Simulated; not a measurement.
The numbers below are computed, except where a source is named.
Db4+, 101 electrons, occupied as [Rn] 5f14 6d1 (the NIST ground configuration). Level of theory: Dirac Kohn-Sham, PBE, spin-unpolarised, spherical densities, finite nucleus; open shells are shared between the two j in proportion to 2j + 1; Fermi nuclear charge, rms radius 5.96 fm (estimated from 0.836 A^(1/3) + 0.57 fm) (a radial shooting solver on a logarithmic mesh with Libxc functionals).

Normalised radial functions P(r) = r R(r) (large component), r in bohr:

```
   r/bohr * 6s1/2, o 6p1/2, + 5f5/2 (the largest magnitude, 1.16, reaches the edge; | marks zero, & curves that meet)
 0.001602                             +o *
 0.002171                             +o  *
 0.002919                             + o *
 0.003956                             + o *
 0.005361                             +  o*
 0.007265                             +  &
 0.009768                             +*  o
  0.01324                            *+    o
  0.01794                          *  +    o
  0.02432                        *    +    o
  0.03269                        *    +  o
  0.04431                           *o|+
  0.06005                        o    |  &
  0.08138                      o      |    +  *
   0.1094                          o  |    *   +
   0.1483                         *   |    o        +
    0.201                  *          |         o    +
   0.2724                          *  | o      +
   0.3662                  o      +   |           *
   0.4963          +      o           |           *
   0.6726  +                  *       |    o
   0.9115   * +                       |                     o
    1.226     *       +               |                       o
    1.661                 *   +       |              o
    2.251                         *+  |     o
    3.051                            &|o
    4.102                             &
    5.559                             &
```

6s1/2: eigenvalue -122.69 eV, 5 radial nodes at r = 0.0118, 0.0507, 0.131, 0.286, 0.603 bohr, <r> = 1.11 bohr, 90 % of the charge inside 1.57 bohr. 6p1/2: eigenvalue -94.070 eV, 4 radial nodes at r = 0.0410, 0.124, 0.284, 0.622 bohr, <r> = 1.21 bohr, 90 % of the charge inside 1.73 bohr. 5f5/2: eigenvalue -64.538 eV, 1 radial node at r = 0.335 bohr, <r> = 0.882 bohr, 90 % of the charge inside 1.37 bohr.

Cost: the run behind this needed 0.28 s on one thread (processor not recorded).
